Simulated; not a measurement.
Reactions of C$_{3}$H$_{8}$BN (`BNC(=C)C`).

Calculated with an electronic-structure code (gas phase, PBE0-D4/def2-TZVP geometries, no zero-point term in ΔE). CBS: MP2 limit from def2 TZ/QZ plus the TZ coupled-cluster correction, frozen cores. This one scheme is used for every species. Each species was taken in one conformer, which may not be the lowest.

```tsv
reaction	CCSD/CBS(def2) (kJ/mol)
`BNC(=C)C` + `[CH3][AlH2]` → `C=[C](C)[AlH][CH3]` + `BN`	-40
`BNC(=C)C` + `CC(N)=S` → `CNC(C)=S` + `BNC=C`	40
`BNC(=C)C` + `N=CS` → `C=C(C)SC=N` + `BN`	-1
`BNC(=C)C` + `CBF` → `CB(C)F` + `BNC=C`	-40
```

(1) Give the CCSD(T)/CBS values in the same order. (Estimate.)

Largest T1 diagnostic: 0.016, for `CC(N)=S`.

## Answers

(1) The calculation gave: -40, 40, -4, -39 kJ/mol.

Wall times of runs on species here: PBE0-D4/def2-TZVP vibrational analysis (6 runs), 9 s to 1.7 min each. They ran on 2 to 4 threads of various AMD EPYC and Arm Neoverse processors (where recorded). Some shared hosts; development build.
